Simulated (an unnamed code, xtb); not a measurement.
One start, two levels: Ga(CH3)3, start shape: pyramidal, angles summing to 284°.

```xyz
13

Ga     0.3521     0.7463     0.7855
C     -0.0767     1.3154    -1.1433
H      0.0880     2.3875    -1.2515
H      0.5721     0.7772    -1.8343
H     -1.1178     1.0838    -1.3682
C     -1.3727    -0.3487     1.0186
H     -1.9186    -0.3728     0.0754
H     -1.1202    -1.3660     1.3177
H     -1.9948     0.1114     1.7862
C      1.4954    -0.8691     0.2275
H      1.4570    -0.9852    -0.8557
H      2.5277    -0.7092     0.5389
H      1.1085    -1.7703     0.7030
```
Charge 0, spin multiplicity 1.

With GFN2-xTB (xtb) the first stationary point (minimum) lies 42.0 kcal/mol below the start; the intended bonds are there, in a shape that is trigonal planar; point group C3h.

Problem. What does PBE-D3(BJ)/def2-TZVP, restricted as run in the unnamed code give from the same start?

Solution. The same connectivity: the first stationary point (very flat minimum (lowest mode 10 cm⁻¹; its symmetry is not resolved)) lies 54.6 kcal/mol below the start; the intended bonds are there, in a shape that is trigonal planar; point group Cs.
Distances (Å): Ga1–C2 1.989, Ga1–C6 1.988, Ga1–C10 1.988, C2–H3 1.103, C2–H4 1.099, C2–H5 1.099, C6–H7 1.102, C6–H8 1.098, C6–H9 1.099, C10–H11 1.102, C10–H12 1.099, C10–H13 1.098; angles (°): C2–Ga1–C6 119.5, C2–Ga1–C10 119.5, C6–Ga1–C10 120.9, Ga1–C2–H3 108.9, Ga1–C2–H4 112.0, Ga1–C2–H5 112.0, H3–C2–H4 107.3, H3–C2–H5 107.3, H4–C2–H5 109.1, Ga1–C6–H7 109.1, Ga1–C6–H8 112.5, Ga1–C6–H9 111.4, H7–C6–H8 107.7, H7–C6–H9 106.9 (the first ones only).  Bonds are judged by distance (1.2 times the sum of covalent radii, 1.32 for bridging hydrogen, 1.5 where pieces are held stiffly; atoms across a flat four-ring of two O, N, S or halogen bridges, and doubly bridged s-block atoms, are not joined).
